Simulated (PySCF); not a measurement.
Frontier orbitals and the lowest excitations

Compound: RuCp(CO)2(CHO), C₈H₆O₃Ru (singlet state).
Cartesian coordinates in Å at the PBE0-D3(BJ)/def2-SVP level; atoms count from 1:
```
atom  x, y, z in Å
Ru1    0.0031    0.1377   -0.5309
C2    -0.9664    0.3954    1.4945
C3     0.0503    1.4097    1.3895
C4     1.2974    0.7635    1.2660
C5     1.0699   -0.6576    1.2945
C6    -0.3231   -0.8696    1.4689
H7    -2.0332    0.5690    1.6242
H8    -0.1145    2.4861    1.3930
H9     2.2638    1.2538    1.1575
H10    1.8329   -1.4324    1.2463
H11   -0.8164   -1.8400    1.4684
C12    1.3218    0.0832   -1.8401
O13    2.1549    0.0644   -2.6283
C14   -1.0796    1.2094   -1.5937
O15   -1.7529    1.8879   -2.2282
C16   -0.8294   -1.4982   -1.4537
O17   -1.0950   -2.5286   -0.8946
H18   -1.0398   -1.4168   -2.5555
```

Theory: TDDFT PBE0/def2-SVPD, vertical, gas phase, core orbitals frozen in the response, def2 core potentials past Kr in PySCF. Spin–orbit coupling is left out.

Frontier orbitals with the atoms that hold most of them (Löwdin shares over 4%, at most four atoms; ? is withheld):

```
orbital  ε (eV)                               atoms
 HOMO-3   -8.25     Ru1 58%, O13 7%, O15 6%, C12 6%
 HOMO-2   -7.65    Ru1 57%, O17 10%, C12 5%, O13 5%
 HOMO-1   -7.51                                   ?
   HOMO   -6.22   O17 36%, C16 16%, Ru1 12%, H18 9%
   LUMO   -1.22                                   ?
 LUMO+1   -0.71   Ru1 35%, C14 12%, C12 10%, O15 9%
 LUMO+2   -0.48  C16 26%, O17 16%, C12 12%, Ru1 10%
```

Question: Which atoms hold the LUMO, and with what shares?

Answer: Ru1 (bonded to 8 C) 28%; C12 (bonded to O and Ru) 13%; C14 (bonded to O and Ru) 13%; O13 (bonded to C) 8%. By element: ruthenium 28%, carbon 26% or more, oxygen 8% or more.

Question: Give the leading atoms of the HOMO-1.

Answer: Ru1 (bonded to 8 C) 50%; C2 (bonded to 2 C, Ru and H) 8%; C5 (bonded to 2 C, Ru and H) 8%; O17 (bonded to C) 8%. By element: ruthenium 50%, carbon 16% or more, oxygen 8% or more.

Question: The HOMO–LUMO gap is 5.01 eV. Where does the response calculation put the lowest singlet, and from which orbitals?

Answer: S1 is at 3.58 eV (f = 0.0002), 1.42 eV below the gap, made of HOMO→LUMO (74%), HOMO→LUMO+2 (20%). Without the coupling terms of the response equations the lowest excitation would equal the gap.

Question: One configuration dominates each of S1 and S3. Which, and how do the shares of the two leading atoms of either orbital change from the occupied to the empty one?

Answer: 
- S1 (3.58 eV, f 0.0002), HOMO→LUMO (74%): O17 36% → at most 9%, C16 16% → at most 9%, Ru1 12% → 28%, C12 at most 9% → 13%; the Löwdin share of ruthenium is 12% in HOMO and 28% in LUMO
- S3 (4.39 eV, f 0.021), HOMO→LUMO+1 (74%): O17 36% → at most 10%, C16 16% → at most 10%, Ru1 12% → 35%, C14 at most 9% → 12%; the Löwdin share of ruthenium is 12% in HOMO and 35% in LUMO+1

Time and hardware: the TDDFT PBE0/def2-SVPD run behind this (18 atoms in its input) took 7 min on one thread of Intel Xeon at 2.5 GHz, with a peak memory of 1.5 GiB. The host was shared, so the time is rough.
